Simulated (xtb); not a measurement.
Intended: H6O7Si2, charge -1, doublet, geometry from GFN2-xTB (a state made from the parent by changing its charge; the spin is typed, not shown lowest), atoms displaced at random by about 0.06 Å a coordinate, GFN2-xTB in xtb.

The xtb input:
```
$ xtb mol.xyz --gfn 2 --chrg -1 --uhf 1 --opt --alpb tf --json

# file mol.xyz
15

O      2.82917907     0.31665134     0.54795106
Si     1.21053795    -0.31035905     0.17595646
O      1.51965743    -1.47117661    -0.58402073
O      0.67169891    -0.74629983     1.77729499
O      0.34869691     0.78039737    -0.43787814
Si    -1.40367695     0.46477364    -0.66089080
O     -1.83647170     2.10502257    -0.40713779
O     -1.12646011    -1.29237467    -0.98917229
O     -1.85889211     0.06170207     0.91682735
H      3.32275371     0.11757408    -0.14114484
H      0.52216849    -1.73687072    -1.08222882
H     -0.17312197    -0.47481574     1.74439512
H     -1.07609841     2.54362414    -0.15345411
H     -1.30323848    -1.84489160    -0.31924941
H     -2.22506526     0.72890984     1.41132065
```

The log (banner, timings and long lists left out):

```
   ID    Z sym.   atoms
    1    8 O      1, 3-5, 7-9
    2   14 Si     2, 6
    3    1 H      10-15

           -------------------------------------------------
          |                Calculation Setup                |
           -------------------------------------------------

molecular fragmentation (1/2 indicates fragments):
111111112111112
# atoms in fragment 1/2:    13     2
 fragment masses (1/2) :      157.21       17.01
CMA distance (Bohr)    :   4.434
constraining FC (au)   :  0.0500
########################################################################
[ERROR] Program stopped due to fatal error
-2- Could not setup defaults
-1- solv_model_loadInternalParam: solvent: 'tf' is not parametrized
########################################################################
```

Question: What went wrong, and how is it mended?

Answer: The solvent name is misspelt. The program stops before any SCF cycle: `-1- solv_model_loadInternalParam: solvent: 'tf' is not parametrized`. Mend: a solvent from the ALPB list, or none as in the mended run.
```diff
-$ xtb mol.xyz --gfn 2 --chrg -1 --uhf 1 --opt --alpb tf --json
+$ xtb mol.xyz --gfn 2 --chrg -1 --uhf 1 --opt --json
```
The mended run converges to -35.47681 Eh.
